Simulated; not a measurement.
Ca, configuration [Ar] 4s2.

Calculated with a radial shooting solver on a logarithmic mesh with Libxc functionals: scalar-relativistic Kohn-Sham, PBE, spin-unpolarised, spherical densities, finite nucleus; Fermi nuclear charge, rms radius 3.4776 fm.

Energy parts (Ry):
| part | energy |
|---|---|
| total | -1360.64810 |
| kinetic | 1369.89078 |
| electron-nucleus | -3231.48588 |
| Hartree | 572.90708 |
| exchange-correlation | -71.96008 |

Orbitals (lengths in bohr, moments of r in powers of bohr):
orbital  occ.  eigenvalue (Ry)      <r>
1s          2        -290.2753  0.07685
2s          2        -30.45562   0.3643
2p          6        -24.60284   0.3278
3s          2         -3.46117    1.156
3p          6         -2.05856    1.271
4s          2         -0.27682    4.020

The highest occupied level is 4s at -3.766 eV. For comparison, the ionisation energy in NIST's Atomic Spectra Database is 6.113 eV (measured). In exact Kohn-Sham theory the highest level is minus the ionisation energy, but local and semilocal functionals leave it too shallow, through self-interaction and a potential that decays too fast; potentials with the right tail come closer.

Cost: the calculation behind this took 0.1 s (wall time) on one thread (processor not recorded).
